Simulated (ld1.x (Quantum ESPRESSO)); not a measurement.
**Logarithmic derivatives: titanium, PAW**

```
Element                 : Ti (Z = 22)
Generator               : ld1.x (Quantum ESPRESSO) 7.5
Type                    : PAW
Functional              : PBE
Relativity              : scalar-relativistic
Frozen core             : [Ne] 3s2
Valence charge          : 10
Reference configuration : 3p6 3d2 4s0 4p0 (charge +2)
Partial waves           : 4s (bound, empty): rcut 2.30, rcutus 2.65 bohr; 4s channel at -0.9 Ry: rcut 2.30, rcutus 2.65 bohr; 3p (bound): rcut 2.00, rcutus 2.15 bohr; 4p (bound, empty): rcut 2.00, rcutus 2.15 bohr; 3d (bound): rcut 2.20, rcutus 2.70 bohr; 3d channel at -0.85 Ry: rcut 2.20, rcutus 2.70 bohr; 4f channel at 0.35 Ry: rc 2.30 bohr
Local potential         : the f channel
Core correction         : Bessel-smoothed model core inside 2.25 bohr
Augmentation charge     : PSQ, radius 1.70 bohr
```

The phase is arctan(r·u′/u) with u = r·R(r), unwrapped; energies in Ry, scanned from -6 to 5 Ry. A pole is an energy at which the radial function vanishes at the test radius. The pseudo phase is shifted by a multiple of π to meet the all-electron one at the reference energy, and phase errors are pseudo minus all-electron; the curves can meet again beyond the range given. Levels narrower than the energy grid can be missing from the lists of poles.

```tsv
channel	radius (bohr)	reference energy (Ry)	poles, all-electron	poles, pseudo	unbroken range about the reference energy with phases within 0.05 rad	phase error 1 Ry above the reference energy (rad)
s	2.94	-1.24	-5.76, 0.28	0.28	-5.7 to 2.7	+0.000
p	2.94	-0.91	-4.00, 1.08	-4.00, 0.92	below 1.6	-0.010
d	2.94	-1.45	-1.30, 2.39	-1.30, 1.03	below -0.2	-0.006
f	2.94	0.35	2.41	2.42	below 4.1	+0.001
```

Note: ghost state, extra bound levels that the all-electron valence spectrum of the same l lacks: s at -15.7 eV. A true bound ghost makes a file unfit for plane-wave use.

Phases in the f channel:

```csv
E (Ry),all-electron,pseudo
-6.00,1.430,1.430
-5.48,1.424,1.424
-4.96,1.416,1.416
-4.44,1.407,1.407
-3.92,1.397,1.397
-3.40,1.384,1.384
-2.88,1.367,1.367
-2.36,1.347,1.347
-1.84,1.318,1.318
-1.32,1.276,1.276
-0.80,1.207,1.207
-0.28,1.071,1.071
0.24,0.691,0.691
0.76,-0.515,-0.515
1.28,-1.233,-1.232
1.80,-1.450,-1.448
2.32,-1.557,-1.554
2.84,-1.635,-1.631
3.36,-1.717,-1.708
3.88,-1.847,-1.821
4.40,-2.228,-2.094
4.92,-3.789,-3.323
```

Run time: the calculation behind this needed 1.5 s on one thread (processor not recorded).
